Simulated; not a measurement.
The numbers below are computed, except where a source is named.
All-electron atom: Nd in [Kr] 4d10 4f4 5s1 5p6 6s2 5d1 (not the ground configuration).

Code: a radial shooting solver on a logarithmic mesh with Libxc functionals. Model: scalar-relativistic Kohn-Sham, r2SCAN, spin-unpolarised, spherical densities, finite nucleus; meta-GGA in the generalised Kohn-Sham scheme; Fermi nuclear charge, rms radius 4.9123 fm.

Energy parts (eV):
part                      energy
total                 -261855.77
kinetic                278681.06
electron-nucleus      -635745.71
Hartree                101260.03
exchange-correlation    -6051.15

Orbitals (lengths in bohr, moments of r in powers of bohr; <r^-3> diverges for s and p1/2):
orbital  occ.  eigenvalue (eV)      <r^4>  <r^-3>
1s          2        -43471.95  1.529e-06       -
2s          2        -7054.651  0.0002489       -
2p          6        -6303.621  0.0001835    9019
3s          2        -1540.915   0.009870       -
3p          6        -1302.731    0.01034    1844
3d         10        -972.5005   0.008489   250.6
4s          2        -312.7643     0.2520       -
4p          6        -234.3517     0.3307   396.2
4d         10        -122.4604     0.5497   44.65
5s          1         -44.3150      8.617       -
5p          6         -25.1716      16.68   54.84
4f          4          -4.5661      7.621   5.068
6s          2          -3.9779      653.6       -
5d          1          -2.8785      214.3   2.596

The highest occupied level is 5d at -2.878 eV. The density falls to 0.001 e/bohr^3 at r = 5.41 bohr. The electron density at the nucleus is 4.72e+05 e/bohr^3 (large components only). Summed over all electrons, <r^2> = 90.45 bohr^2, which gives a Langevin (diamagnetic) susceptibility term of -71.6 x 10^-6 cm^3/mol.

Timing: the run behind this took 0.1 s of wall time on one thread (processor not recorded).
